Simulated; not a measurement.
Several starts with the same atoms were relaxed. Ge2H10Si2, drawn as [SiH3][SiH]([GeH3])[GeH3]. Multiplicity 1 throughout.

Atoms are numbered as in this geometry, which each start damages in one way:

```xyz
14

Si     0.0126     1.9779    -0.7858
Si    -0.0309     0.2452     0.6194
Ge    -1.8817    -1.0606     0.1589
Ge     1.8837    -1.0170     0.3293
H     -1.2085     2.7779    -0.6108
H      0.0809     1.4780    -2.1669
H      1.1940     2.8057    -0.5021
H     -0.0992     0.7315     2.0051
H     -3.1661    -0.2127     0.3421
H     -1.7958    -1.5653    -1.3039
H     -1.9093    -2.2712     1.1263
H      1.8518    -2.2276     1.2965
H      3.1263    -0.1398     0.6268
H      1.9420    -1.5219    -1.1349
```
Charge 0, spin multiplicity 1.

A. positions of Si2 and Ge3 exchanged
B. bond Si2-Ge3 stretched by 0.9 A
C. all coordinates scaled by 1.20
D. positions of Si1 and Ge3 exchanged
E. all coordinates scaled by 0.85

Task: Say which proposals end with the intended bond graph after optimisation with PBE0/def2-TZVP, restricted.

Result: B, C, D, E. The others end as: A → [SiH3][GeH]([SiH3])[GeH3].

```csv
,first stationary point,ΔE (kcal/mol)
A,minimum,0.0
B,minimum,5.6
C,minimum,5.6
D,minimum,5.6
E,minimum,5.6
```

ΔE is the electronic energy of the final structure above the lowest one found. Bonds are judged by distance (1.2 times the sum of covalent radii, 1.32 for bridging hydrogen, 1.5 where pieces are held stiffly; atoms across a flat four-ring of two O, N, S or halogen bridges, and doubly bridged s-block atoms, are not joined). These are local relaxations, not a global search.
